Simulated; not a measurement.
Values are calculated unless marked as measured or tabulated.
Initial-state core-level shifts of the thorium ion Th+ when its valence configuration changes from [Rn] 6d1 7s2. Level of theory: scalar-relativistic Kohn-Sham, BLYP, spin-polarised, spherical densities, finite nucleus; open shells are filled with parallel spins first (spin-orbit coupling, left out, can overturn this in heavy ions); Fermi nuclear charge, rms radius 5.7848 fm (a radial shooting solver on a logarithmic mesh with Libxc functionals). Shifts are changes of the shell-averaged eigenvalues in eV (positive: less bound); the change of the density at the nucleus, which sets a Mossbauer isomer shift, is in e/bohr^3, on a base of 5.731e+06.

| valence | 2s | 3d | 4s | 5s | density at nucleus |
|---|---|---|---|---|---|
| 6d1 7p2 | -2.443 | -2.450 | -2.452 | -2.437 | -334.0 |
| 5f2 6d1 | +10.246 | +10.757 | +10.691 | +10.585 | -468.7 |
| 5f1 6d1 7s1 | +5.885 | +6.182 | +6.132 | +6.042 | -263.7 |
| 5f1 7s2 | +4.533 | +4.847 | +4.811 | +4.727 | -98.4 |
| 5f1 7s1 7p1 | +3.316 | +3.628 | +3.592 | +3.513 | -245.9 |
| 6d1 7s1 7p1 | -1.195 | -1.199 | -1.200 | -1.194 | -158.3 |
| 7s2 7p1 | -2.937 | -2.930 | -2.906 | -2.873 | +50.8 |
| 6d3 | +3.036 | +3.021 | +2.986 | +2.958 | -356.0 |
| 6d2 7s1 | +1.612 | +1.604 | +1.585 | +1.568 | -181.8 |

Run times: 10 timed runs behind this took 0.41 to 0.46 s of wall time each (median 0.43 s), on one thread (processor not recorded).
